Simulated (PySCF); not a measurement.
Lowest triplet excitation (TDA) (eV) of eight silicon and germanium compounds: TDA-PBE beside TDA-ωB97X, computed with PySCF for isolated molecules in the bases named; differences from unrounded values. The eight are the first of their class met in an unordered collection, after screening for sound electronic states; none was chosen by its value. Each molecule has one DFT geometry for both levels.

```json
[
 {"molecule": "N,N-disilylpropan-2-amine (C3H13NSi2), SMILES CC(C)N([SiH3])[SiH3]", "basis": "def2-SVPD", "TDA-ωB97X": "6.15", "TDA-PBE": "4.88", "difference": "-1.27"},
 {"molecule": "C4H10OSi, SMILES CC1([SiH2]O)CC1", "basis": "def2-SVPD", "TDA-ωB97X": "7.13", "TDA-PBE": "5.78", "difference": "-1.35"},
 {"molecule": "Ge(H)3(SMe) (CH6GeS), SMILES C[S][GeH3]", "basis": "def2-SVPD", "TDA-ωB97X": "5.16", "TDA-PBE": "4.39", "difference": "-0.77"},
 {"molecule": "C₂H₃ClN₂Si, SMILES Cl[SiH]1N=CC=N1", "basis": "def2-SVPD", "TDA-ωB97X": "3.25", "TDA-PBE": "2.56", "difference": "-0.69"},
 {"molecule": "CH3ClF2OSi, SMILES F[Si](Cl)(F)CO", "basis": "def2-SVPD", "TDA-ωB97X": "6.86", "TDA-PBE": "5.71", "difference": "-1.15"},
 {"molecule": "CH₁₀N₂Si₃, SMILES [SiH2]1[Si@H](N)N[SiH2]C1", "basis": "def2-SVPD", "TDA-ωB97X": "5.87", "TDA-PBE": "4.89", "difference": "-0.98"},
 {"molecule": "C₃H₁₀OSi₂, SMILES C[Si@@H]1C[SiH2]CO1", "basis": "def2-SVPD", "TDA-ωB97X": "6.92", "TDA-PBE": "5.59", "difference": "-1.33"},
 {"molecule": "C4H7NSi, SMILES C1[SiH2]C=NCC=1", "basis": "def2-SVPD", "TDA-ωB97X": "3.41", "TDA-PBE": "3.05", "difference": "-0.36"}
]
```

TDA-PBE lies below TDA-ωB97X in 8 and above it in 0 of the eight; the mean signed difference is -0.99 and the largest -1.35 eV.
